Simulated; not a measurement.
All-electron atom: Sc2+ in [Ar] 4f1 (not the ground configuration).

Method: Dirac Kohn-Sham, BLYP, spin-unpolarised, spherical densities, finite nucleus; open shells fill j = l - 1/2 first; Fermi nuclear charge, rms radius 3.5459 fm; computed with a radial shooting solver on a logarithmic mesh with Libxc functionals.

Energy parts (eV):
total: -20761.234
kinetic: 20946.247
electron-nucleus: -48851.539
Hartree: 8189.573
exchange-correlation: -1045.515

Orbitals (lengths in bohr, moments of r in powers of bohr):
orbital,occ.,eigenvalue (eV),<r>,<r^4>,small-component weight
1s1/2,2,-4425.736,0.07304,0.0001326,5.65e-03
2s1/2,2,-502.1058,0.3435,0.03451,9.64e-04
2p1/2,2,-419.2887,0.3059,0.02780,9.44e-04
2p3/2,4,-414.6428,0.3085,0.02862,9.35e-04
3s1/2,2,-80.8478,1.056,2.628,2.02e-04
3p1/2,2,-59.4651,1.126,3.750,1.75e-04
3p3/2,4,-58.9183,1.133,3.842,1.73e-04
3d3/2,0,-27.0183,1.378,11.62,1.08e-04
3d5/2,0,-26.9727,1.380,11.68,1.07e-04
4s1/2,0,-20.6223,2.822,120.7,4.21e-05
4p1/2,0,-15.8427,3.260,219.9,3.35e-05
4p3/2,0,-15.7655,3.275,223.8,3.32e-05
4f5/2,1,-6.0833,5.751,2064,8.43e-06
4f7/2,0,-6.0832,5.751,2064,8.43e-06

The highest occupied level is 4f5/2 at -6.083 eV. The configuration is held as typed, so some empty levels lie below it. The electron density at the nucleus is 7262 e/bohr^3.

The calculation behind this took 0.12 s (wall time) on one thread (processor not recorded).
